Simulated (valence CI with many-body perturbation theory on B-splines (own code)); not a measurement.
Questions on Ts51+

Computed by relativistic CI+MBPT: six valence electrons over a frozen Dirac-Fock core [Kr] 4d10 4f14, radial functions for each j: 9 s, 9 p, 8 d, 6 f, 3 g, 1 h, with the one-electron correlation potential Σ1, the two-electron term Σ2, the three-electron term Σ3, Breit, model QED; selected CI, second order for the rest, scaled by the run's own slope (own B-spline code, finite nucleus).

The last digits are not significant, and no measured levels were compared; by estimate large intervals hold to a few tenths of a per cent, small ones and those within an open d or f shell to about a per cent. The list stops below the first excitations out of the core. The start configuration was taken from a lighter ion of the sequence.

Levels are named by their leading jj configuration (3d3/2^4 stands for four electrons in 3d with j = 3/2), which in mixed levels can hold well under half, so a name can repeat and another be missing.

Rates and lifetimes use the calculated energies. Strong lines usually hold to 10 to 20 %, long lifetimes can be off by a factor of two.

Problem. What is the ground level?

Solution. (5s^2 5p1/2^2 5p3/2^2) J=2, composition 67 % 5s2.5p4 3P + 32 % 5s2.5p4 1D, g = 1.332.

Problem. What is the ionisation energy?

Solution. 2299.8 eV.

Problem. Name the longest-lived excited levels whose lifetime is computed, and their main decay.

Solution. (5s^2 5p1/2^2 5p3/2 5d3/2) J=0 at 13.792 Ry lives 32.0 s, mostly by M2 to (5s^2 5p1/2^2 5p3/2^2) J=2; (5s^2 5p1/2^2 5p3/2^2) J=0 at 0.619 Ry lives 156 ms, mostly by E2 to (5s^2 5p1/2^2 5p3/2^2) J=2; (5s^2 5p1/2^2 5p3/2 5d5/2) J=4 at 17.894 Ry lives 1.01 μs, mostly by M1 to (5s^2 5p1/2^2 5p3/2 5d3/2) J=3.

Problem. Where does the other parity begin?

Solution. At (5s^2 5p1/2^2 5p3/2 5d3/2) J=2, 13.609 Ry.

Problem. Among levels below 29.937 Ry, which E1 lines absorb most strongly from the ground level?

Solution. to (5s^2 5p1/2^2 5p3/2 5d5/2) J=3 at 4.816 nm, f = 0.980; to (5s^2 5p1/2^2 5p3/2 5d5/2) J=2 at 4.996 nm, f = 0.274; to (5s^2 5p1/2^2 5p3/2 5d3/2) J=1 at 6.565 nm, f = 0.0311.

Problem. What are the static dipole polarisabilities of the lowest levels?

Solution. (5s^2 5p1/2^2 5p3/2^2) J=2 0.0333; (5s^2 5p1/2^2 5p3/2^2) J=0 0.0332 bohr³, of which the core gives 0.00608.

Problem. How well does LS coupling describe the low levels?

Solution. Among the lowest 14 levels the leading LS term, summed over configurations, holds 52 % on average. For single configurations the figures are 52 % in LS and 99 % in jj coupling. Terms mix most in the J = 3 level at 13.898 Ry, where the leading one holds 28 %.

Timing: the run behind this took 8.8 min (wall time) on one thread of Intel Xeon at 2.3 GHz. The host was shared, so the time is rough.
